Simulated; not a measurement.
`P[SeH]` + `OC(S)S` → `OC(S)(S)[SeH]` + PH₃  (formal exchange of groups at the Se–P bond)

Isolated molecules relaxed with PBE0-D4/def2-TZVP; ΔE leaves out vibrations. CCSD(T)/CBS adds triple-zeta CCSD(T) − MP2 to the extrapolated MP2 energy (def2 sets, frozen cores). This one scheme is used for every species. Functionals use def2-TZVPP. HSE06 is defined as in plane-wave codes. For Se outer-core shells are correlated without core-valence functions, which leaves a few kJ/mol of doubt a bond. Scalar relativity is left out up to krypton. One conformer a species, not always the lowest.

CCSD(T)/CBS gives +69.2 kJ/mol.

Question: Another level gave +65.5 kJ/mol. Which?
A. HSE06/def2-TZVPP
B. BHLYP/def2-TZVPP
C. PBE-QIDH/def2-TZVPP
D. SCS-MP2/def2-TZVPP

Answer: D. SCS-MP2/def2-TZVPP 65.5, BHLYP 87.2, PBE-QIDH 75.5, HSE06 82.7 kJ/mol.

Largest T1 diagnostic among the species: 0.013.

From BLYP to BHLYP (50 % exact exchange), in def2-TZVPP and without D4, ΔE moves by +6.0 kJ/mol. In def2-TZVPP, CCSD(T) changes the Hartree–Fock value by −28.2 kJ/mol (the triples alone add −4.9 kJ/mol) and MP2 changes it by −33.3 kJ/mol. The D4 term adds −10.5 kJ/mol with B3LYP and −5.6 kJ/mol with PBE0; it sums over pairs of atoms, weighted by their polarisabilities, and B3LYP, whose exchange is more repulsive, gets the larger term.

B3LYP here is the variant with VWN-RPA as its local correlation; programs differ in this.

CCSD(T)/CBS has its own doubt, a few kJ/mol and more with outer-core shells, so smaller differences from it don't rank the levels.

Wall-clock times of runs on species here (4 to 9 atoms): PBE0-D4/def2-TZVPP single point (4 runs), 0.65 to 20 s each; PBE0-D4/def2-TZVP relaxation (4 runs), 2.5 s to 4.4 min each; CCSD(T)/def2-TZVPP single point (4 runs), 1 s to 6.6 min each; PBE0-D4/def2-TZVP vibrational analysis (4 runs), 8.5 s to 8.5 min each. They ran on 2 to 4 threads of Arm Neoverse V2 or Intel Xeon Platinum 8259CL (where recorded). Some hosts were shared, so the times are rough. The program was a development build.
